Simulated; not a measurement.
Consider the substitution at a C–C bond: `N=C=CCF` + `NC[SiH3]` → `FCNC[SiH3]` + `C=C=N`.

Program: an electronic-structure code. Geometries: PBE0-D4/def2-TZVP. ΔE: electronic, gas phase. CBS: MP2 limit from def2 TZ/QZ plus the TZ coupled-cluster correction, frozen cores. This one scheme is used for every species. One conformer a species, not always the lowest.

```csv
species,MP2/def2-QZVPP energy (Eh)
`N=C=CCF`,-270.87236
`NC[SiH3]`,-385.93578
`FCNC[SiH3]`,-524.33360
`C=C=N`,-132.48194
```

Question: Work out ΔE.

Answer: ΔE = (-524.33360) + (-132.48194) − (-270.87236) − (-385.93578) = -0.00740 Eh = -4.6 kcal/mol. CCSD(T)/CBS gives -4.6 kcal/mol.

Question: What do rigid-rotor, harmonic-oscillator terms from PBE0-D4/def2-TZVP frequencies (298.15 K, 1 bar) make of the CCSD(T)/CBS value? (An estimate is asked.)

Answer: the program gave: ΔZPE = -0.3 kcal/mol, ΔH = -4.9 kcal/mol, ΔS = -11 J/(mol·K), ΔG = -4.1 kcal/mol.

Largest T1 diagnostic among the species: 0.015.

Leaving LDA and LC-ωPBE aside and taking each functional with its dispersion term where it has one, the values, not all of them listed here, spread over 1.1 kcal/mol, from BLYP-D4 to B97M-V. LDA lies −1.4 kcal/mol from PBE without D4.

Wall-clock times of runs on species here (6 to 13 atoms): MP2/def2-QZVPP single point (3 runs), 14 to 24 s each; PBE0-D4/def2-TZVP vibrational analysis (4 runs), 15 s to 6.8 min each. They ran on 2 to 4 threads of Arm Neoverse V2 (where recorded). Some hosts were shared, so the times are rough. The program was a development build.
